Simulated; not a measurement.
Reaction (ligand exchange at a Ti–C bond): `CC1=CC(C(F)(F)F)=[O+][Ti-]([CH3])([F])([Cl])[O]1` + H–F → `CC1=CC(C(F)(F)F)=[O+][Ti-]([F])([F])([Cl])[O]1` + CH₄

Calculated with an electronic-structure code (gas phase, PBE0-D4/def2-TZVP geometries, no zero-point term in ΔE). CCSD(T)/CBS adds triple-zeta CCSD(T) − MP2 to the extrapolated MP2 energy (def2 sets, frozen cores). This one scheme is used for every species. DFT in def2-TZVPP. For Ti outer-core shells are correlated without core-valence functions, which leaves a few kJ/mol of doubt a bond. Scalar relativity is left out up to krypton.

```json
{"level": "LDA (SPW92)", "ΔE (eV)": "-2.04"}
{"level": "revPBE-D4", "ΔE (eV)": "-2.01"}
```

Q: What does CCSD(T)/CBS give? (Estimate.)

A: Computed: -1.80 eV. The listed levels differ from it by -0.24, -0.21 eV.

Largest T1 diagnostic among the species: 0.021, so the coupled-cluster value is less sure than usual.

From PBE to PBE0 (25 % exact exchange), in def2-TZVPP and without D4, ΔE moves by +0.10 eV. In def2-TZVPP, CCSD(T) changes the Hartree–Fock value by +0.18 eV (the triples alone add −0.04 eV) and MP2 changes it by +0.24 eV.

CCSD(T)/CBS has its own doubt, a few kJ/mol and more with outer-core shells, so smaller differences from it don't rank the levels.

Wall times of runs on species here (2 to 21 atoms): revPBE-D4/def2-TZVPP single point (4 runs), 0.15 to 2.3 s each on 2 to 11 threads, plus one NVIDIA H100 GPU for 2 of the runs; CCSD(T)/def2-TZVPP single point (4 runs), 0.25 s to 1.9 min each on 2 to 11 threads, plus one NVIDIA H100 GPU for 2 of the runs. The processor was AMD EPYC 7R13 (where recorded). Some hosts were shared, and the program was a development build.
